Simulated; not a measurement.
Pulling on the Ga1–H6 bond in GaGeH5 (SMILES [GaH2][GeH3]) (multiplicity 1 held, fragments rigid). Energies count from the point at 1.575 Å.
Geometry at that point (charge 0, multiplicity 1):
```xyz
7

Ga    -1.230    -0.078    -0.292
Ge     1.157     0.070     0.274
H      1.982    -1.143    -0.200
H      1.787     1.329    -0.362
H      1.359     0.200     1.799
H     -2.217     1.045     0.203
H     -1.801    -1.270    -1.146
```

```csv
level,energy at R = 5.038 Å (kcal/mol),cost
R-HF/cc-pVDZ,150.04,-
U-HF/cc-pVDZ,62.56,-
R-MP2/cc-pVDZ,110.19,-
U-MP2/cc-pVDZ,75.22,-
R-SCS-MP2/cc-pVDZ,103.01,-
U-SCS-MP2/cc-pVDZ,77.59,-
R-CCSD/cc-pVDZ,86.02,-
U-CCSD/cc-pVDZ,77.93,-
R-CCSDT/cc-pVDZ,78.51,-
R-CCSDT(Q)/cc-pVDZ,77.48,-
"CASSCF(2,2)/cc-pVDZ",72.31,-
"SC-NEVPT2 on CASSCF(2,2)/cc-pVDZ",75.54,×1
"FIC-NEVPT4(SD) on CASSCF(2,2)/cc-pVDZ",77.86,×1
"FIC-MRCISD+Q on CASSCF(2,2)/cc-pVDZ",78.32,×1
```

The rows run from 62.56 (U-HF/cc-pVDZ) to 150.04 kcal/mol (R-HF/cc-pVDZ). At this long bond R-CCSD ends too high (86.02 kcal/mol, against 77.93 from U-CCSD and 78.32 from FIC-MRCISD+Q), as do R-HF, R-MP2 and R-SCS-MP2 by more: this is a failure of these methods on a closed-shell reference, not the bond's true energy.

Restricted levels (R-, RO-) in cc, def2 and unpolarised 6-31G sets keep to the state of the molecule at rest. U- levels take the lowest unrestricted solution at each point, which mixes spins at long bonds. Active spaces are followed from a long bond inwards. Levels need not reach the same state.

Cores are frozen in the correlated methods. Filled d and f shells under p-block atoms count as core.

Doubts at one or more of the structures used: a restricted determinant that unrestricted orbitals would lower (R-HF/cc-pVDZ, R-MP2/cc-pVDZ, R-SCS-MP2/cc-pVDZ, R-CCSD/cc-pVDZ, R-CCSDT/cc-pVDZ, R-CCSDT(Q)/cc-pVDZ); a spin-contaminated determinant (U-HF/cc-pVDZ, U-MP2/cc-pVDZ, U-SCS-MP2/cc-pVDZ, U-CCSD/cc-pVDZ); other coupled-cluster roots lie near (R-CCSD/cc-pVDZ, R-CCSDT/cc-pVDZ, R-CCSDT(Q)/cc-pVDZ); T1 above 0.05 (R-CCSD/cc-pVDZ, R-CCSDT/cc-pVDZ, R-CCSDT(Q)/cc-pVDZ).

Codes used: the program.

Costs are rough ratios of core time to FIC-NEVPT4(SD) on CASSCF(2,2)/cc-pVDZ (about 8 s over the structures, on one shared machine); a dash marks a level with no comparable run of its own.
